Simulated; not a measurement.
Geometry (Å), basis def2-TZVP:
```xyz
3

Ga     0.56360     0.14265     0.40989
H      0.00465    -1.52790    -0.10786
H     -0.57029     1.42257    -0.25899
```

Output of a run of the program:

```
WARN dft: RAYON_NUM_THREADS=1 ignored (pool sized by the plan → 1); use --threads N
Functional definition: B3LYP
integrals: 0.01 GiB planned
441 factors; integrals over basis functions are off by at most 2.7e-4 eV
mean field: 0.18 GiB planned
mean field evaluation 1: about -52408.8257 eV, gradient 1.6e1 eV
mean field evaluation 2: about -52408.7211 eV, gradient 2.2e1 eV
mean field evaluation 4: about -52409.8466 eV, gradient 4.5e-1 eV
mean field evaluation 8: about -52409.8507 eV, gradient 2.7e-3 eV
mean field -52409.85073588 eV, -1926.0264898707 hartree, gradient 3.5e-5 eV, S^2 0.756916; 0 other end points of the search recorded, 0 dependent functions left out
the calculation of the forces begins
reference -52409.85093547 eV, -1926.0264972056 hartree; 17, 16 occupied and 43, 44 virtual orbitals, 441 factors
relax step   1: F+E_penalty+E_count = -52409.89999147 eV  Δ(F+E_penalty+E_count) = +0.000e0 eV  max|allowed force component| = 1.549e0 eV/Å  Δτ_max = 0.0000 Å  (28 SCF iters, accepted)
these checks for a lower state are left out or cut short: starts, cluster_reference, orbital_swaps, neighbouring_geometries, increment
integrals: 0.01 GiB planned
441 factors; integrals over basis functions are off by at most 4.6e-4 eV
mean field: 0.18 GiB planned
mean field evaluation 16: about -52410.1202 eV, gradient 5.9e0 eV
mean field -52410.29727646 eV, -1926.0428999346 hartree, gradient 2.2e-5 eV, S^2 0.752151; 0 other end points of the search recorded, 0 dependent functions left out
the calculation of the forces begins
reference -52410.29747734 eV, -1926.0429073166 hartree; 17, 16 occupied and 43, 44 virtual orbitals, 441 factors
relax step   2: F+E_penalty+E_count = -52410.33708155 eV  Δ(F+E_penalty+E_count) = -4.371e-1 eV  max|allowed force component| = 1.574e-1 eV/Å  Δτ_max = 0.1949 Å  (29 SCF iters, accepted)
these checks for a lower state are left out or cut short: starts, cluster_reference, orbital_swaps, neighbouring_geometries, increment
integrals: 0.01 GiB planned
441 factors; integrals over basis functions are off by at most 4.7e-4 eV
mean field: 0.18 GiB planned
mean field -52410.30333009 eV, -1926.0431224013 hartree, gradient 7.1e-5 eV, S^2 0.752096; 0 other end points of the search recorded, 0 dependent functions left out
the calculation of the forces begins
reference -52410.30352998 eV, -1926.0431297470 hartree; 17, 16 occupied and 43, 44 virtual orbitals, 441 factors
relax step   3: F+E_penalty+E_count = -52410.34323788 eV  Δ(F+E_penalty+E_count) = -6.156e-3 eV  max|allowed force component| = 6.555e-2 eV/Å  Δτ_max = 0.0398 Å  (26 SCF iters, accepted)
these checks for a lower state are left out or cut short: starts, cluster_reference, orbital_swaps, neighbouring_geometries, increment
integrals: 0.01 GiB planned
441 factors; integrals over basis functions are off by at most 4.7e-4 eV
mean field: 0.18 GiB planned
mean field evaluation 32: about -52410.3037 eV, gradient 1.8e-4 eV
mean field -52410.30373866 eV, -1926.0431374160 hartree, gradient 1.6e-5 eV, S^2 0.752147; 0 other end points of the search recorded, 0 dependent functions left out
the calculation of the forces begins
reference -52410.30393854 eV, -1926.0431447615 hartree; 17, 16 occupied and 43, 44 virtual orbitals, 441 factors
relax step   4: F+E_penalty+E_count = -52410.34364636 eV  Δ(F+E_penalty+E_count) = -4.085e-4 eV  max|allowed force component| = 3.929e-3 eV/Å  Δτ_max = 0.0051 Å  (25 SCF iters, accepted)
these checks for a lower state are left out or cut short: starts, cluster_reference, orbital_swaps, neighbouring_geometries, increment
integrals: 0.01 GiB planned
441 factors; integrals over basis functions are off by at most 4.6e-4 eV
mean field: 0.18 GiB planned
mean field -52410.30368873 eV, -1926.0431355811 hartree, gradient 7.6e-5 eV, S^2 0.752169; 0 other end points of the search recorded, 0 dependent functions left out
the calculation of the forces begins
reference -52410.30388851 eV, -1926.0431429227 hartree; 17, 16 occupied and 43, 44 virtual orbitals, 441 factors
relax step   5: F+E_penalty+E_count = -52410.34360501 eV  Δ(F+E_penalty+E_count) = +4.135e-5 eV  max|allowed force component| = 2.052e-2 eV/Å  Δτ_max = 0.0029 Å  (22 SCF iters, rejected (line search))
these checks for a lower state are left out or cut short: starts, cluster_reference, orbital_swaps, neighbouring_geometries, increment
integrals: 0.01 GiB planned
441 factors; integrals over basis functions are off by at most 4.6e-4 eV
mean field: 0.18 GiB planned
mean field -52410.30373894 eV, -1926.0431374262 hartree, gradient 1.2e-5 eV, S^2 0.752150; 0 other end points of the search recorded, 0 dependent functions left out
the calculation of the forces begins
reference -52410.30393881 eV, -1926.0431447712 hartree; 17, 16 occupied and 43, 44 virtual orbitals, 441 factors
relax step   6: F+E_penalty+E_count = -52410.34364791 eV  Δ(F+E_penalty+E_count) = -1.552e-6 eV  max|allowed force component| = 1.044e-5 eV/Å  Δτ_max = 0.0004 Å  (21 SCF iters, accepted)
integrals: 0.01 GiB planned
441 factors; integrals over basis functions are off by at most 4.6e-4 eV
mean field: 0.18 GiB planned
mean field -52410.30373894 eV, -1926.0431374262 hartree, gradient 1.2e-5 eV, S^2 0.752150; 1 other end points of the search recorded, 0 dependent functions left out
the calculation of the forces begins
reference -52410.30393881 eV, -1926.0431447712 hartree; 17, 16 occupied and 43, 44 virtual orbitals, 441 factors
Total energy: -52410.34384778 eV, -1926.0446113988 hartree
Atom 0 at     0.429235     0.111652     0.315701 Å, force     0.000010     0.000002     0.000007 eV/Å
Atom 1 at     0.049127    -1.395876    -0.066732 Å, force    -0.000005    -0.000003    -0.000004 eV/Å
Atom 2 at    -0.480400     1.321545    -0.205931 Å, force    -0.000006     0.000001    -0.000004 eV/Å
Dipole moment:     0.055849     0.012888     0.039148 e Å
```

Problem. Write an input that produces this run.

Solution. This is not unique; one that fits is 
Input:
```yaml
crystal:
  periodic: [false, false, false]
  atoms:
    - {symbol: Ga, position_ang: [0.56360303, 0.14265346, 0.40988782]}
    - {symbol: H, position_ang: [0.00465017, -1.52789985, -0.10785574]}
    - {symbol: H, position_ang: [-0.57029201, 1.42256663, -0.25899401]}
basis:
  gaussian:
    orbitals: def2-TZVP
hamiltonian:
  xc: b3lyp
  dispersion: d3bj
magnetization: {spin_polarized: true, initial_magnetization: 1}
relax: {f_tol: 0.002, max_steps: 150}
```
